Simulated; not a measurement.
Consider the cleavage of the Si–Si bond: `O=C[SiH2][SiH2]F` + HBr → `O=C[SiH2]Br` + `F[SiH3]`.

Calculated with an electronic-structure code (gas phase, PBE0-D4/def2-TZVP geometries, no zero-point term in ΔE). CCSD(T)/CBS is the MP2 limit (def2-TZVPP, def2-QZVPP) plus CCSD(T) − MP2 in def2-TZVPP, frozen cores. This one scheme is used for every species. DFT in def2-TZVPP. For Br outer-core shells are correlated without core-valence functions, which leaves a few kJ/mol of doubt a bond. Scalar relativity is left out up to krypton. Each species was taken in one conformer, which may not be the lowest.

`O=C[SiH2][SiH2]F`:

Z-matrix (Å, degrees):
```
Si
C 1 1.929
Si 1 2.347 2 103.7
H 1 1.489 2 108.6 3 -121.4
H 1 1.489 2 108.6 3 121.3
O 2 1.207 1 120.1 3 -0.2
H 2 1.115 1 120.7 3 179.8
F 3 1.608 1 109.2 2 -179.9
H 3 1.483 1 110.8 2 -61.3
H 3 1.483 1 110.8 2 61.6
```

HBr:

Z-matrix (Å, degrees):
```
Br
H 1 1.420
```

`O=C[SiH2]Br`:

Z-matrix (Å, degrees):
```
Si
C 1 1.926
Br 1 2.218 2 109.2
H 1 1.480 2 108.8 3 119.4
H 1 1.480 2 108.8 3 -119.3
O 2 1.203 1 118.8 3 -179.0
H 2 1.114 1 120.6 3 1.1
```

`F[SiH3]`:

Z-matrix (Å, degrees):
```
Si
F 1 1.600
H 1 1.482 2 108.3
H 1 1.482 2 108.3 3 -120.0
H 1 1.482 2 108.3 3 120.0
```

| level | ΔE (kcal/mol) |
| --- | --- |
| PBE | -20.3 |
| HF/def2-QZVPP | -27.6 |

(1) What does CCSD(T)/CBS give? (Best estimate.)

Largest T1 diagnostic among the species: 0.015.

Answers

(1) Computed: -23.8 kcal/mol. The listed levels differ from it by 3.5, -3.8 kcal/mol.

In def2-TZVPP, CCSD(T) changes the Hartree–Fock value by +4.6 kcal/mol (the triples alone add +0.4 kcal/mol) and MP2 changes it by +1.7 kcal/mol. From PBE to PBE0 (25 % exact exchange), in def2-TZVPP and without D4, ΔE moves by −1.4 kcal/mol.

CCSD(T)/CBS has its own doubt, a few kJ/mol and more with outer-core shells, so smaller differences from it don't rank the levels.

Wall times of runs on species here (2 to 10 atoms): PBE0-D4/def2-TZVPP single point (4 runs), 0.5 to 3.4 s each on 2 to 4 threads; CCSD(T)/def2-QZVPP single point (2 runs), 6.5 to 13 s each on 2 threads; PBE0-D4/def2-TZVP relaxation (4 runs), 2.5 to 33 s each on 2 to 4 threads; CCSD(T)/def2-TZVPP single point (4 runs), 0.89 s to 2.3 min each on 2 to 4 threads. They ran on various AMD EPYC and Arm Neoverse processors (where recorded). Some hosts were shared, and the program was a development build.
